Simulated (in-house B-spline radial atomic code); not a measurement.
Ts⁶⁺. Computed with a B-spline radial atomic code. Model: all-electron spherical atom, spin shells full or empty, radial basis limit, no spin-orbit coupling, Breit or QED, empty-state partial waves extrapolated as (l+1/2)^-4, RPA, G0W0 and static COHSEX of the highest shell as one setting changes (uncorrelated shells keep exact exchange).

Configuration taken from the isoelectronic series.

Without the two-electron picture change, core correlation of heavy ions comes too large.

Given: element Ts; charge 6; filled core Rn; hamiltonian one-electron scalar X2C; mean-field start r2SCAN; highest l of empty states 9; nuclear rms radius 6.1289 fm; highest mean-field shell 7s up.

Shell: 5f 7 7, 6d 5 5, 7s 1 0 (electrons up and down).

```json
{"natural log step of frequency grid": "0.25", "RPA correlation energy (hartree)": "-11.104", "G0W0 level (eV)": "-91.173", "G0W0 minus most complete (meV)": "0", "RPA minus most complete (millihartree)": "0", "linearised minus solved G0W0 (meV)": "-12.4"}
{"natural log step of frequency grid": "0.4", "RPA correlation energy (hartree)": "-11.104", "G0W0 level (eV)": "-91.173", "G0W0 minus most complete (meV)": "0", "RPA minus most complete (millihartree)": "0", "linearised minus solved G0W0 (meV)": "-12.4"}
{"natural log step of frequency grid": "0.6", "RPA correlation energy (hartree)": "?", "G0W0 level (eV)": "?", "G0W0 minus most complete (meV)": "?", "RPA minus most complete (millihartree)": "?", "linearised minus solved G0W0 (meV)": "?"}
{"natural log step of frequency grid": "0.9", "RPA correlation energy (hartree)": "-11.104", "G0W0 level (eV)": "-91.173", "G0W0 minus most complete (meV)": "0", "RPA minus most complete (millihartree)": "-0.1", "linearised minus solved G0W0 (meV)": "-12.4"}
{"natural log step of frequency grid": "1.3", "RPA correlation energy (hartree)": "-11.108", "G0W0 level (eV)": "-91.171", "G0W0 minus most complete (meV)": "1.7", "RPA minus most complete (millihartree)": "-3.6", "linearised minus solved G0W0 (meV)": "-12.6"}
{"natural log step of frequency grid": "1.8", "RPA correlation energy (hartree)": "-11.136", "G0W0 level (eV)": "-91.185", "G0W0 minus most complete (meV)": "-11.8", "RPA minus most complete (millihartree)": "-32.2", "linearised minus solved G0W0 (meV)": "-6.6"}
{"natural log step of frequency grid": "2.5", "RPA correlation energy (hartree)": "?", "G0W0 level (eV)": "?", "G0W0 minus most complete (meV)": "?", "RPA minus most complete (millihartree)": "?", "linearised minus solved G0W0 (meV)": "?"}
{"natural log step of frequency grid": "3.5", "RPA correlation energy (hartree)": "-10.802", "G0W0 level (eV)": "-91.372", "G0W0 minus most complete (meV)": "-198.8", "RPA minus most complete (millihartree)": "302.2", "linearised minus solved G0W0 (meV)": "-20.6"}
```

Task: What follows for natural log step of frequency grid = 0.6?

Result: RPA correlation energy -11.104 hartree; G0W0 level -91.173 eV; G0W0 minus most complete 0 meV; RPA minus most complete 0 millihartree; linearised minus solved G0W0 -12.4 meV.

Task: What follows for natural log step of frequency grid = 2.5?

Result: RPA correlation energy -10.98 hartree; G0W0 level -91.162 eV; G0W0 minus most complete 11 meV; RPA minus most complete 124.5 millihartree; linearised minus solved G0W0 2.9 meV.

Timing: 8 timed runs behind this took 6.3 to 31 s of wall time each (median 10 s), on one thread of Arm Neoverse N1. The hosts were shared, so the times are rough.
